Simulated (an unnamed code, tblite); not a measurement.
Cost and result up the ladder for Mg(OMe)2 (C2H6MgO2) (11 atoms). Charge 0, multiplicity 1. Geometry: r2SCAN-D4/def2-SVP.

```xyz
11

Mg    0.000   -0.006   -0.012
O    -1.743    0.248   -0.202
C    -3.099    0.452   -0.338
H    -3.494    0.020   -1.281
H    -3.361    1.530   -0.348
H    -3.676   -0.009    0.490
O     1.744   -0.259    0.180
C     3.099   -0.450    0.341
H     3.595   -0.744   -0.607
H     3.323   -1.249    1.079
H     3.611    0.467    0.698
```

The unnamed code on 4 threads of Arm Neoverse V1 on a shared host; xTB runs through tblite. Times are rough, summed over both states, and most runs start from the orbitals of an earlier one. PBE0-D4/def2-TZVP serves as the yardstick here, not as an exact answer. The other state is a doublet.

The xTB rows come from tblite. HOMO above LUMO, or a gap near zero within one spin, warns that the state may not be the lowest or that an electron is smeared out.

Raw xTB energies of ions are shifted by several eV.

```csv
level,functions,wall time
GFN1-xTB,32,-
GFN2-xTB,31,-
PBE-D4/def2-TZVP,192,10 s
PBE0-D4/def2-TZVP (with forces),192,12 s
```

(1) Estimate what each level gives for the vertical IE (eV).

## Answers

(1) 
```
                          level  vertical IE (eV)  difference from PBE0-D4/def2-TZVP (eV)                                     remarks
                       GFN1-xTB             14.52                                    5.59                                           –
                       GFN2-xTB             13.22                                    4.29                                           –
               PBE-D4/def2-TZVP              8.40                                   -0.53  gap within one spin near zero (+1 doublet)
PBE0-D4/def2-TZVP (with forces)              8.93                                    0.00                                           –
```
